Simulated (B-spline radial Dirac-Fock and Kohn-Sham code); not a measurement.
Dipole and non-dipole photoemission parameters of Fm 4p3/2

System: neutral fermium in the configuration [Rn] 5f12 7s2; threshold 1359.2 eV (orbital energy of the model). These are calculated numbers from a radial B-spline solver; the model is Dirac-Hartree-Slater photoionisation with a Latter tail; cross sections with all multipoles, angular parameters from the dipole term and its interference with E2.

```csv
hν (eV),σ (kb),β,γ,δ
1486.9,118,-0.147,-0.218,0.219
1840,91.8,0.597,0.312,0.109
2000,82.4,0.762,0.391,0.080
2180,73.3,0.901,0.428,0.056
2984.4,?,?,?,?
3920,29.5,1.430,0.164,-0.003
3930,29.4,1.432,0.162,-0.003
4000,28.5,1.441,0.150,-0.003
4330,24.8,1.482,0.100,-0.003
6000,13.6,1.615,-0.044,0.005
6690,11.0,1.648,-0.059,0.009
8047.8,7.65,1.695,-0.036,0.018
9930,4.91,1.733,0.072,0.027
10800,4.09,1.745,0.140,0.031
12300,3.07,1.760,0.270,0.036
```

Q: Give the values at Ag Lα (2984.4 eV).

A: σ = 46.1 kb, β = 1.244, γ = 0.342, δ = 0.009.
